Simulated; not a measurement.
Reactions of CH₇AlO₂Si (`[CH3][Al]([OH])[O][SiH3]`).

Computed with an electronic-structure code on PBE0-D4/def2-TZVP structures; ΔE is electronic, products minus reactants. CCSD(T)/CBS adds triple-zeta CCSD(T) − MP2 to the extrapolated MP2 energy (def2 sets, frozen cores). This one scheme is used for every species. DFT in def2-TZVPP. def2 core potentials past Kr. For Br, In, Sn outer-core shells are correlated without core-valence functions, which leaves a few kJ/mol of doubt a bond. Scalar relativity is left out up to krypton. One conformer a species, not always the lowest. Close contacts that the SMILES don't draw, and that count in the energies: H···Al 1.98 Å in `[CH3][AlH][SiH2]S[SiH3]`.

| reaction | CCSD(T)/CBS(def2) (kJ/mol) |
| --- | --- |
| `[CH3][Al]([OH])[O][SiH3]` + `[CH3][AlH][SiH2]S` → `[CH3][AlH][SiH2]S[SiH3]` + `[CH3][Al]([OH])[OH]` | 30 |
| `[CH3][Al]([OH])[O][SiH3]` + `[CH3][SnH2][CH2]Cl` → `[SiH3][SnH2][CH2]Cl` + `C[O][Al]([CH3])[OH]` | 174 |
| `[CH3][Al]([OH])[O][SiH3]` + HBr → `[CH3][Al]([OH])[Br]` + silanol | ? |
| `[CH3][Al]([OH])[O][SiH3]` + fluoromethane → `F[SiH3]` + `C[O][Al]([CH3])[OH]` | ? |
| `[CH3][Al]([OH])[O][SiH3]` + HBr → `[OH][Al]([Br])[O][SiH3]` + CH₄ | -160 |
| `[CH3][Al]([OH])[O][SiH3]` + `[NH2][In]([OH])[Br]` → `[OH][Al]([Br])[O][SiH3]` + `[CH3][In]([NH2])[OH]` | -5 |
| `[CH3][Al]([OH])[O][SiH3]` + `C[Si]F` → `[CH3][Al]([CH3])[OH]` + `F[Si]O[SiH3]` | -10 |
| `[CH3][Al]([OH])[O][SiH3]` + `O[Si](F)(Cl)Br` → `[OH][Al]([F])[O][SiH3]` + `C[Si](O)(Cl)Br` | -50 |

Q: Fill in the missing values. (Best estimate.)

A: Computed: `[CH3][Al]([OH])[O][SiH3]` + HBr → `[CH3][Al]([OH])[Br]` + silanol: -7.0 kJ/mol; `[CH3][Al]([OH])[O][SiH3]` + fluoromethane → `F[SiH3]` + `C[O][Al]([CH3])[OH]`: -10.0 kJ/mol.

Largest T1 diagnostic: 0.015, for `[CH3][In]([NH2])[OH]`.

Wall times of runs on species here (2 to 14 atoms): PBE0-D4/def2-TZVPP single point (22 runs), 0.25 to 7 s each on 2 to 4 threads; PBE0-D4/def2-TZVP vibrational analysis (19 runs), 1.7 s to 5.1 min each on 2 to 4 threads, plus one NVIDIA H100 GPU for one of the runs. They ran on various AMD EPYC, Arm Neoverse and Intel Xeon processors (where recorded). Some hosts and some GPUs were shared, so the times are rough. The program was a development build.
